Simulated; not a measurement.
Spin states of CoH, started linear. Each multiplicity (1, 5) was relaxed separately, from its own r2SCANh/def2-TZVP geometry; that of the singlet:

```xyz
2

Co    -0.0364     0.0329    -0.7484
H      0.0364    -0.0329     0.7484
```

Charge 0. Energies are electronic, without zero-point terms. The ground state of CoH is a triplet; runs at multiplicity 3 are not shown, so this orders the two listed excited states alone. The multiplicity alone is fixed; the spatial state is the one that the search reached.

Results with frozen-core CCSD(T)/def2-TZVP (restricted for the singlet, unrestricted otherwise):

| state | ΔE (kcal/mol) | <S²> of the reference | point group | bonding | Hessian |
|---|---|---|---|---|---|
| singlet | 30.3 | 0.00 | C∞v | same bonds | minimum |
| quintet | 0.0 | 6.01 | C∞v | same bonds | minimum |

- singlet: Distances (Å): Co1–H2 1.462.
- quintet: Bond lengths (Å): Co1–H2 1.634.

Frozen core orbitals: 5, fewer than the noble-gas cores hold.
singlet: The log notes that the restricted HF determinant, a minimum among restricted ones, is lowered by spin polarisation, as is common in HF with low-lying triplets, stretched bonds or diradicals.
singlet: A triplet lies lower and the symmetry allows degenerate orbitals, so this restricted singlet may rest on one determinant of a state that needs two.
